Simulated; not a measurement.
Cost and result for the atomization energy of `CC(C)CCSCCC(C)C` (33 atoms, 32 bonds).

```xyz
33

C    -2.800   -2.181    0.319
C    -2.597   -1.047    1.315
C    -3.925   -0.406    1.695
C    -1.570   -0.018    0.830
C    -1.956    0.724   -0.437
S    -0.812    2.024   -0.949
C     0.671    1.073   -1.369
C     1.726    1.038   -0.277
C     2.937    0.166   -0.604
C     3.704    0.671   -1.819
C     3.855    0.071    0.605
H    -3.437   -2.961    0.743
H    -3.285   -1.829   -0.596
H    -1.849   -2.641    0.039
H    -2.173   -1.485    2.228
H    -4.443   -0.005    0.819
H    -3.785    0.413    2.405
H    -4.592   -1.139    2.156
H    -1.390    0.716    1.622
H    -0.618   -0.535    0.665
H    -2.090    0.038   -1.278
H    -2.903    1.253   -0.304
H     1.069    1.532   -2.276
H     0.352    0.062   -1.643
H     1.269    0.682    0.651
H     2.061    2.061   -0.071
H     2.569   -0.845   -0.830
H     4.581    0.047   -2.013
H     3.094    0.669   -2.725
H     4.055    1.694   -1.653
H     3.327   -0.322    1.478
H     4.710   -0.580    0.405
H     4.246    1.059    0.871
```

Total charge 0; spin multiplicity 1. The geometry is a stationary point of PBE0-D4/def2-TZVP. It is a higher conformer; a search finds a lower one. Program: an electronic-structure code. All runs use 11 threads of an AMD EPYC 7R13 on a shared host and a whole NVIDIA H100 80 GB. Times are those of one run each, without the atoms' runs, and a repeat can differ threefold. Electronic energies, without spin–orbit coupling; frozen cores. CCSD(T)/CBS adds CCSD(T) − MP2 in def2-TZVPP to the MP2 limit, and its time is that of the two runs behind it. T1 = 0.009. HSE06 is the plane-wave form, built on full-range PBE exchange.

CCSD(T)/CBS is a level of theory with its own doubt, some kJ/mol a heavy atom from the limit and from the frozen cores, so smaller differences don't rank the functionals.

```json
{"level": "revPBE-D4/def2-TZVPP", "functions": "660", "wall time": "2.4 s", "atomization (kcal/mol)": "3119.4", "difference from CCSD(T)/CBS": "-6.1", "per bond": "-0.2"}
{"level": "PBE0-D4/def2-TZVPP", "functions": "660", "wall time": "2.4 s", "atomization (kcal/mol)": "3150.4", "difference from CCSD(T)/CBS": "24.9", "per bond": "0.8"}
{"level": "HSE06-D4/def2-TZVPP", "functions": "660", "wall time": "2.8 s", "atomization (kcal/mol)": "3151.9", "difference from CCSD(T)/CBS": "26.4", "per bond": "0.8"}
{"level": "CAM-B3LYP-D4/def2-TZVPP", "functions": "660", "wall time": "3.5 s", "atomization (kcal/mol)": "3137.9", "difference from CCSD(T)/CBS": "12.4", "per bond": "0.4"}
{"level": "B97M-V/def2-TZVPP", "functions": "660", "wall time": "3.6 s", "atomization (kcal/mol)": "3132.3", "difference from CCSD(T)/CBS": "6.8", "per bond": "0.2"}
{"level": "PBE-QIDH/def2-TZVPP", "functions": "660", "wall time": "3.8 s", "atomization (kcal/mol)": "3126.4", "difference from CCSD(T)/CBS": "0.9", "per bond": "0.0"}
{"level": "LDA (SPW92)/def2-TZVPP", "functions": "660", "wall time": "4.9 s", "atomization (kcal/mol)": "3544.9", "difference from CCSD(T)/CBS": "419.4", "per bond": "13.1"}
{"level": "CCSD(T)/def2-SVP", "functions": "268", "wall time": "5.5 s", "atomization (kcal/mol)": "3008.7", "difference from CCSD(T)/CBS": "-116.8", "per bond": "-3.7"}
{"level": "r2SCANh-D4/def2-TZVPP", "functions": "660", "wall time": "7 s", "atomization (kcal/mol)": "3122.9", "difference from CCSD(T)/CBS": "-2.6", "per bond": "-0.1"}
{"level": "r2SCAN-D4/def2-TZVPP (with forces)", "functions": "660", "wall time": "7.5 s", "atomization (kcal/mol)": "3132.8", "difference from CCSD(T)/CBS": "7.3", "per bond": "0.2"}
{"level": "MP2/def2-QZVPP", "functions": "1300", "wall time": "16 s", "atomization (kcal/mol)": "3127.8", "difference from CCSD(T)/CBS": "2.3", "per bond": "0.1"}
{"level": "CCSD(T)/def2-TZVPP", "functions": "660", "wall time": "110 s", "atomization (kcal/mol)": "3060.1", "difference from CCSD(T)/CBS": "-65.4", "per bond": "-2.0"}
{"level": "CCSD(T)/CBS(def2)", "functions": "–", "wall time": "2 min", "atomization (kcal/mol)": "3125.5", "difference from CCSD(T)/CBS": "0.0", "per bond": "0.0"}
```

Leaving LDA and LC-ωPBE aside and taking each functional with its dispersion term where it has one, the values, not all of them listed here, spread over 120.7 kcal/mol, from BHLYP-D4 to PBE-D4. LDA lies +382.7 kcal/mol from PBE without D4, its usual overbinding. From PBE to PBE0 (25 % exact exchange), in def2-TZVPP and without D4, the atomization energy moves by −28.6 kcal/mol: exact exchange takes away binding that semilocal exchange gives to molecules. At CCSD(T), def2-SVP lies −116.9 kcal/mol from the extrapolated value and def2-TZVPP −65.4 kcal/mol: correlation converges slowly with the basis, and small sets miss more of it in the bonded molecule than in its fragments.
